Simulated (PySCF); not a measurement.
PySCF input (BP86/def2-TZVPD):

```python
from pyscf import gto, scf, dft

mol = gto.M(
    atom='''
    Cs   -0.00000000   -0.00000000   -1.52813754
    Br    0.00000000    0.00000000    2.40135899
    ''',
    basis='def2-tzvpd',
    ecp='def2-tzvp',
    charge=1,
    spin=1,
    symmetry='C2v',
    verbose=4,
)

mf = dft.UKS(mol, xc='bp86').density_fit(auxbasis='def2-universal-jkfit')
mf.grids.level = 3
mf.conv_tol = 1e-9
mf.max_cycle = 100
mf.max_memory = 1500
mf.kernel()
if not mf.converged:
    mf = mf.newton()
    mf.kernel(mf.make_rdm1())
mf.analyze()
```

End of the output:

```
Extra cycle  E= -2594.42687296223  delta_E= -6.59e-11  |g|= 4.95e-06  |ddm|= 1.77e-05
converged SCF energy = -2594.42687296223  <S^2> = 0.75203896  2S+1 = 2.0020379
**** SCF Summaries ****
Total Energy =                       -2594.426872962230846
Nuclear Repulsion Energy =              42.420401740321680
One-electron Energy =                -3692.247748201155446
Two-electron Energy =                 1055.400473498602651
Two-electron Coulomb Energy =         1150.010113975964032
DFT Exchange-Correlation Energy =      -94.609640477361467
HOMO-LUMO gap [eV] =                     0.176681891414859
Wave-function symmetry = B2
alpha occupancy for each irrep:     A1   A2   B1   B2
                                    11    1    5    5
beta  occupancy for each irrep:     A1   A2   B1   B2
                                    11    1    5    4
**** MO energy ****
alpha MO #1 (A1 #1), energy= -481.328444731881 occ= 1
alpha MO #2 (A1 #2), energy= -62.0180935332641 occ= 1
alpha MO #3 (B2 #1), energy= -55.9350642069966 occ= 1
alpha MO #4 (A1 #3), energy= -55.927601899634 occ= 1
alpha MO #5 (B1 #1), energy= -55.9273021137268 occ= 1
alpha MO #6 (A1 #4), energy= -8.59196223623304 occ= 1
alpha MO #7 (B2 #2), energy= -6.47622983377315 occ= 1
alpha MO #8 (A1 #5), energy= -6.45586529708115 occ= 1
alpha MO #9 (B1 #2), energy= -6.45498982309519 occ= 1
alpha MO #10 (A1 #6), energy= -2.67764015870263 occ= 1
alpha MO #11 (B2 #3), energy= -2.67277448741081 occ= 1
alpha MO #12 (A2 #1), energy= -2.67210807960767 occ= 1
alpha MO #13 (B1 #3), energy= -2.65682181592816 occ= 1
alpha MO #14 (A1 #7), energy= -2.65681270051259 occ= 1
alpha MO #15 (A1 #8), energy= -1.17748804666247 occ= 1
alpha MO #16 (A1 #9), energy= -0.870104969596358 occ= 1
alpha MO #17 (B2 #4), energy= -0.68165385388659 occ= 1
alpha MO #18 (B1 #4), energy= -0.681373830200582 occ= 1
alpha MO #19 (A1 #10), energy= -0.680283868184812 occ= 1
alpha MO #20 (B2 #5), energy= -0.473491186746976 occ= 1
alpha MO #21 (A1 #11), energy= -0.433805480257309 occ= 1
alpha MO #22 (B1 #5), energy= -0.426671196022423 occ= 1
alpha MO #23 (A1 #12), energy= -0.191868254467082 occ= 0
alpha MO #24 (B2 #6), energy= -0.147674437897412 occ= 0
alpha MO #25 (B1 #6), energy= -0.145915262783254 occ= 0
alpha MO #26 (A1 #13), energy= -0.144411901250396 occ= 0
alpha MO #27 (A2 #2), energy= -0.144404754116624 occ= 0
alpha MO #28 (A1 #14), energy= -0.141753215800085 occ= 0
alpha MO #29 (A1 #15), energy= -0.123179932139741 occ= 0
alpha MO #30 (B2 #7), energy= -0.118956506121309 occ= 0
alpha MO #31 (B1 #7), energy= -0.117588528873139 occ= 0
alpha MO #32 (A1 #16), energy= -0.0786430841858525 occ= 0
alpha MO #33 (B2 #8), energy= -0.0610752416026252 occ= 0
alpha MO #34 (A1 #17), energy= -0.058508900593813 occ= 0
alpha MO #35 (B1 #8), energy= -0.0583012073640399 occ= 0
alpha MO #36 (A2 #3), energy= -0.0516397120811831 occ= 0
alpha MO #37 (A1 #18), energy= -0.051622069959727 occ= 0
alpha MO #38 (A1 #19), energy= -0.0408053605820833 occ= 0
alpha MO #39 (B2 #9), energy= -0.0383247528948547 occ= 0
alpha MO #40 (B1 #9), energy= -0.0373949158932101 occ= 0
alpha MO #41 (A1 #20), energy= -0.0345792645831927 occ= 0
alpha MO #42 (B2 #10), energy= -0.0269556682135734 occ= 0
alpha MO #43 (B1 #10), energy= -0.0240001377100412 occ= 0
alpha MO #44 (A1 #21), energy= -0.014052044803087 occ= 0
alpha MO #45 (A2 #4), energy= -0.0138577024638384 occ= 0
alpha MO #46 (B2 #11), energy= 0.00748105421157774 occ= 0
alpha MO #47 (A1 #22), energy= 0.00919339342274128 occ= 0
alpha MO #48 (B1 #11), energy= 0.0190463787489472 occ= 0
alpha MO #49 (A1 #23), energy= 0.0766546375471222 occ= 0
alpha MO #50 (A2 #5), energy= 0.165928699989563 occ= 0
alpha MO #51 (A1 #24), energy= 0.165929484635768 occ= 0
alpha MO #52 (B2 #12), energy= 0.170945925008546 occ= 0
alpha MO #53 (B1 #12), energy= 0.175176195049339 occ= 0
alpha MO #54 (A1 #25), energy= 0.187421262363323 occ= 0
alpha MO #55 (B2 #13), energy= 0.210704150534032 occ= 0
alpha MO #56 (A1 #26), energy= 0.221580154821602 occ= 0
alpha MO #57 (B1 #13), energy= 0.223956125211065 occ= 0
alpha MO #58 (A1 #27), energy= 0.265959104267515 occ= 0
alpha MO #59 (A2 #6), energy= 0.268204649751015 occ= 0
alpha MO #60 (A1 #28), energy= 0.283399458747319 occ= 0
alpha MO #61 (B2 #14), energy= 0.292471401861085 occ= 0
alpha MO #62 (B2 #15), energy= 0.299391267010362 occ= 0
alpha MO #63 (B1 #14), energy= 0.299507183836742 occ= 0
alpha MO #64 (B1 #15), energy= 0.312552776222852 occ= 0
alpha MO #65 (A1 #29), energy= 0.34278039748899 occ= 0
alpha MO #66 (A1 #30), energy= 0.387169674275615 occ= 0
alpha MO #67 (A1 #31), energy= 0.672740242725155 occ= 0
alpha MO #68 (B2 #16), energy= 1.24369669593082 occ= 0
alpha MO #69 (A1 #32), energy= 1.24945023610746 occ= 0
alpha MO #70 (B1 #16), energy= 1.25043826961053 occ= 0
alpha MO #71 (A1 #33), energy= 1.2527002935247 occ= 0
alpha MO #72 (A2 #7), energy= 1.25482056763275 occ= 0
alpha MO #73 (B2 #17), energy= 1.26370553331177 occ= 0
alpha MO #74 (A2 #8), energy= 1.26560825163254 occ= 0
alpha MO #75 (B2 #18), energy= 1.27487994630823 occ= 0
alpha MO #76 (B1 #17), energy= 1.2915599933403 occ= 0
alpha MO #77 (A1 #34), energy= 1.29800838210128 occ= 0
alpha MO #78 (B1 #18), energy= 1.30490336414112 occ= 0
alpha MO #79 (A1 #35), energy= 1.31813043872757 occ= 0
alpha MO #80 (B2 #19), energy= 1.4120984791487 occ= 0
alpha MO #81 (B1 #19), energy= 1.44762049676143 occ= 0
alpha MO #82 (A1 #36), energy= 1.50058983544144 occ= 0
alpha MO #83 (A1 #37), energy= 3.81484705485717 occ= 0
alpha MO #84 (A2 #9), energy= 3.81919456345583 occ= 0
alpha MO #85 (B2 #20), energy= 3.83392203395091 occ= 0
alpha MO #86 (B1 #20), energy= 3.86240368448525 occ= 0
alpha MO #87 (A1 #38), energy= 3.87511833030431 occ= 0
alpha MO #88 (A1 #39), energy= 6.98797521284665 occ= 0
alpha MO #89 (A1 #40), energy= 19.757699364945 occ= 0
beta  MO #1 (A1 #1), energy= -481.32637890522 occ= 1
beta  MO #2 (A1 #2), energy= -62.0170140934386 occ= 1
beta  MO #3 (B2 #1), energy= -55.931035522331 occ= 1
beta  MO #4 (A1 #3), energy= -55.9267304160106 occ= 1
beta  MO #5 (B1 #1), energy= -55.9264354365542 occ= 1
beta  MO #6 (A1 #4), energy= -8.58911533830368 occ= 1
beta  MO #7 (B2 #2), energy= -6.46945126286228 occ= 1
beta  MO #8 (A1 #5), energy= -6.45442897595171 occ= 1
beta  MO #9 (B1 #2), energy= -6.45356253048679 occ= 1
beta  MO #10 (A1 #6), energy= -2.67002291869091 occ= 1
beta  MO #11 (B2 #3), energy= -2.66705377956935 occ= 1
beta  MO #12 (A2 #1), energy= -2.66641007739395 occ= 1
beta  MO #13 (B1 #3), energy= -2.65602451494499 occ= 1
```
